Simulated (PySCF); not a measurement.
# Magnetic susceptibility: SMILES CN1CCN(C)P1, C₄H₁₁N₂P

Molfile (atoms numbered from 1):
```
C4H11N2P
     RDKit          3D

 18 18  0  0  0  0  0  0  0  0999 V2000
   -2.5255    0.2275    0.4276 C   0  0  0  0  0  0  0  0  0  0  0  0
   -1.3066    0.1837   -0.3542 N   0  0  0  0  0  0  0  0  0  0  0  0
   -0.6843   -1.1324   -0.4162 C   0  0  0  0  0  0  0  0  0  0  0  0
    0.7619   -0.8872   -0.8215 C   0  0  0  0  0  0  0  0  0  0  0  0
    1.1358    0.3014   -0.0742 N   0  0  0  0  0  0  0  0  0  0  0  0
    2.5024    0.7395   -0.2412 C   0  0  0  0  0  0  0  0  0  0  0  0
   -0.1432    1.4381   -0.1889 P   0  0  0  0  0  0  0  0  0  0  0  0
   -2.3994   -0.1723    1.4412 H   0  0  0  0  0  0  0  0  0  0  0  0
   -2.8657    1.2592    0.4953 H   0  0  0  0  0  0  0  0  0  0  0  0
   -3.2938   -0.3615   -0.0798 H   0  0  0  0  0  0  0  0  0  0  0  0
   -1.2131   -1.7562   -1.1437 H   0  0  0  0  0  0  0  0  0  0  0  0
   -0.7230   -1.6298    0.5631 H   0  0  0  0  0  0  0  0  0  0  0  0
    1.4118   -1.7209   -0.5441 H   0  0  0  0  0  0  0  0  0  0  0  0
    0.8323   -0.7314   -1.9098 H   0  0  0  0  0  0  0  0  0  0  0  0
    2.6563    1.6410    0.3495 H   0  0  0  0  0  0  0  0  0  0  0  0
    3.1744   -0.0413    0.1214 H   0  0  0  0  0  0  0  0  0  0  0  0
    2.7551    0.9581   -1.2875 H   0  0  0  0  0  0  0  0  0  0  0  0
   -0.0842    1.6908   -1.6134 H   0  0  0  0  0  0  0  0  0  0  0  0
  1  2  1  0
  2  3  1  0
  3  4  1  0
  4  5  1  0
  5  6  1  0
  5  7  1  0
  7  2  1  0
  1  8  1  0
  1  9  1  0
  1 10  1  0
  3 11  1  0
  3 12  1  0
  4 13  1  0
  4 14  1  0
  6 15  1  0
  6 16  1  0
  6 17  1  0
  7 18  1  0
M  END
```

Computed with GIAO wB97X-D/pcSseg-1 magnetisability, rotational g tensor and spin-rotation constants, non-relativistic, gas phase (PySCF). Geometry: GFN2-xTB.

Q: What are the magnetisability and the molar susceptibility?

A: Isotropic -1287 × 10⁻³⁰ J/T², or -77.5 × 10⁻⁶ cm³/mol; principal values -1393, -1253, -1216 × 10⁻³⁰ J/T², anisotropy 162 × 10⁻³⁰ J/T² (root of half the summed squared differences of the principal values). The susceptibility is in cgs units.

Q: Split it along the inertial axes a, b, c into diamagnetic and paramagnetic parts about the centre of mass, with the quadrupole moment.

A: 
| axis | χ (10⁻⁶ cm³/mol) | diamagnetic (10⁻⁶ cm³/mol) | paramagnetic (10⁻⁶ cm³/mol) | summed x² of all electrons (Å²) | quadrupole Θ (D Å) |
| --- | --- | --- | --- | --- | --- |
| a | -82.4 | -406.0 | 323.6 | 170.7 | +6.04 |
| b | -73.7 | -826.4 | 752.8 | 71.6 | -0.74 |
| c | -76.5 | -1027.7 | 951.2 | 24.1 | -5.30 |

Anisotropies 2χaa − χbb − χcc = -14.7 and 2χbb − χaa − χcc = +11.6 × 10⁻⁶ cm³/mol. Θ is traceless in Buckingham's convention.

Q: And the rotational g tensor?

A: 
```tsv
axis	rotational constant (GHz)	g	nuclear part	electronic part
a	4.2088	-0.0224	0.6173	-0.6398
b	1.7921	-0.0136	0.6202	-0.6338
c	1.3645	-0.0068	0.6030	-0.6098
```
Asymmetric top; isotopes 12C, 1H, 14N, 31P; no vibrational averaging.

The PySCF run behind this (18 atoms in its input) took 30 s of wall time on one thread of AMD EPYC 9R45, with a peak memory of 0.98 GiB. The host was shared with other jobs.
